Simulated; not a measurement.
The potassium ion K4+, 15 electrons, occupied as [Ne] 3s2 3p3. Calculated with a radial shooting solver on a logarithmic mesh with Libxc functionals: scalar-relativistic Kohn-Sham, r2SCAN, spin-polarised, spherical densities, finite nucleus; open shells are filled with parallel spins first; meta-GGA in the generalised Kohn-Sham scheme; Fermi nuclear charge, rms radius 3.4349 fm.

Unscreened Slater integrals over Kohn-Sham orbitals (eV). They are taken over the spin-up orbitals.

integral    value
F0(3p,3p)  19.855
F2(3p,3p)  10.183
F0(3p,3s)  20.382
G1(3p,3s)  13.715
F0(3p,2p)  26.691
F2(3p,2p)  5.2307
G0(3p,2p)  2.1185
G2(3p,2p)  2.1659
F0(3p,2s)  26.263
G1(3p,2s)  1.6259
F0(3s,3s)  20.966
F0(3s,2p)  27.652
G1(3s,2p)  2.2834
F0(3s,2s)  27.323
G0(3s,2s)  1.8327
F0(2p,2p)  71.457
F2(2p,2p)  33.364
F0(2p,2s)  66.927
G1(2p,2s)  39.288
F0(2s,2s)  63.948

Derived for the open shells (J is the average intra-shell exchange parameter used in DFT+U). 3p: J = F2/5 = 2.037 eV.

Time and hardware: the run behind this took 0.11 s of wall time on one thread (processor not recorded).
